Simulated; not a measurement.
Isomers

Structures of C₂H₃BN, doublet, relaxed at PBE0-D4/def2-TZVP (vibrations not checked; lower isomers may exist, and structures with a doubtful reference or unclear bonds are left out). Basis: def2-TZVPP; cores frozen in the correlated methods; orbitals are unrestricted. B3LYP uses VWN-RPA correlation.

(1) Rank them by CCSD(T) energy, lowest first, and give each one's height above the lowest. Links in brackets join atoms within 1.22 times the sum of their covalent radii (1.1 for two metals). (Judge from chemistry; the value comes from the calculation.)
A.
C₂H₃BN ([CH2][B]1[CH][N]1)
```
7
angstrom
B 0.0346 -0.1597 -0.0281
C -0.7019 1.0329 -0.5692
N 0.2846 -1.5761 -0.1830
C 0.8807 -0.9910 0.8077
H -1.6534 0.9366 -1.0822
H -0.3294 2.0463 -0.4691
H 1.5418 -1.3955 1.5703
```
B.
C₂H₃BN ([CH3][B][C][N])
```
7
angstrom
C -0.5518 0.7170 -0.4301
B 0.0076 -0.6928 -0.2586
C 0.9927 -1.3583 0.6326
N 1.7394 -1.9749 1.2738
H -1.1351 0.8736 -1.3376
H -1.2208 0.8853 0.4281
H 0.2291 1.4821 -0.3541
```
C.
C₂H₃BN ([BH2][NH][C][C])
```
7
angstrom
C -0.3236 -2.2307 1.2617
C -0.3411 -1.1992 0.5073
B 0.5277 0.9895 -0.1364
N -0.3431 -0.1401 -0.2760
H -1.0251 -0.1534 -1.0277
H 1.3157 0.9793 0.7511
H 0.4018 1.8709 -0.9269
```

(2) Do PBE-D4, r2SCAN-D4, PBE0-D4, B3LYP-D4, wB97M-V, HF, MP2 give the same order? (A judgement: the text doesn't fix the answer.)

No T1 diagnostic of these runs exceeds 0.032. ⟨S²⟩ of the unrestricted Hartree–Fock references: 0.76 to 0.88 (a pure state has 0.75). The unrestricted reference is spin-contaminated, which hurts MP2 most.

For scale, one of the runs: CCSD(T)/def2-TZVPP, 166 basis functions, launched by `dft run in.yaml --threads 2 --pin off --events-out ev --progress --plain --max-ram 4352MiB`. Time: 2.5 min of wall clock on 2 CPU threads of an Arm Neoverse V1; the host was shared. Peak host memory: 3.4 GiB.

## Answers

(1) The calculation gives: B (0.00 kcal/mol), A (11.94 kcal/mol), C (49.48 kcal/mol). Heights count from the lowest.

(2) Computed: All do.
